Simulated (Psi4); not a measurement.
BiF$_{3}$ (SMILES [F][Bi]([F])[F]), singlet, geometry from GFN2-xTB (such geometries of metal compounds can be far from the true shape) (core potentials on Bi).

Here is a job for Psi4.
```
memory 2 GB

molecule {
0 1
Bi    0.00283361   -0.00403046    0.27310711
F    -1.35263607   -1.00980650   -0.84069305
F    -0.22186672    1.68716206   -0.81262393
F     1.54837061   -0.64018572   -0.86533751
}

set {
  basis def2-sv(p)
}

energy('b3lyp5')
print_variables()
```

What does this run give for the dipole moment, total energy, nuclear repulsion energy, number of basis functions?


```
Item                                Value
-------------------------  --------------
dipole moment                      5.48 D
total energy               -513.862501 Ha
nuclear repulsion energy      206.4719 Eh
number of basis functions              68
```
